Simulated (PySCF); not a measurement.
# AtO₂⁻ at several levels of theory

All levels use the PBE0 minimum (singlet; At–O 1.956 Å (×2); O–At–O 107.5°), basis [At def2-TZVPD with ECP60, O def2-TZVPD], scalar-relativistic core potentials, density fitting, no spin–orbit coupling, PySCF. For vertical energies the ionised species is a doublet (spins chosen at PBE0 and kept). Open shells are unrestricted, also as the reference of the correlated levels. Dipoles are about the centre of mass. A dash marks a value that was not computed or is not defined at that level.

| level | vertical detachment energy (eV) | −ε(HOMO) (eV) | gap (eV) | dipole (D) |
| --- | --- | --- | --- | --- |
| PBE0 | 2.55 | 0.51 | 3.46 | 5.71 |
| HF | 2.52 | 3.49 | 7.47 | 5.94 |
| MP2 | 2.46 | – | – | – |
| PBE | 2.23 | -0.76 | 1.60 | 5.42 |
| r2SCAN | 2.31 | -0.57 | 2.12 | 5.54 |

The highest occupied level lies above zero at PBE, r2SCAN, a mark of self-interaction error.

The lowest empty level of this anion is unbound, so it and the gap depend on the basis. Spin–orbit coupling, left out here, can matter for elements this heavy.

Cost: 5 timed runs behind this (inputs of 3 atoms) needed 6 to 47 s of wall time each (median 9.1 s), on 2 threads (processor not recorded).
